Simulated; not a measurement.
F3Zr (SMILES [F][Zr]([F])[F]), doublet, geometry from GFN2-xTB (such geometries of metal compounds can be far from the true shape) (the multiplicity is a formal guess) (core potentials on Zr).

Here is a job for the program.
Input:
```yaml
crystal:
  periodic: [false, false, false]
  atoms:
    - {symbol: Zr, position_ang: [-0.00000000, -0.00000000, -0.00000000]}
    - {symbol: F, position_ang: [1.82193465, -0.22698784, -0.16419215]}
    - {symbol: F, position_ang: [-0.84799322, -0.45823038, 1.57126091]}
    - {symbol: F, position_ang: [-0.97394143, 0.68521822, -1.40706876]}
basis:
  gaussian:
    orbitals: def2-SVP
hamiltonian:
  xc: {name: SVWN5}
magnetization: {spin_polarized: true, initial_magnetization: 1}
```

Task: Estimate the total energy that SVWN5/def2-SVP run with an electronic-structure code returns for this input.

Result: -344.5651 Eh

Task: What number of basis functions does SVWN5/def2-SVP give?

Result: 73

Task: What is the computed <S^2> (SVWN5/def2-SVP)?

Result: 0.751
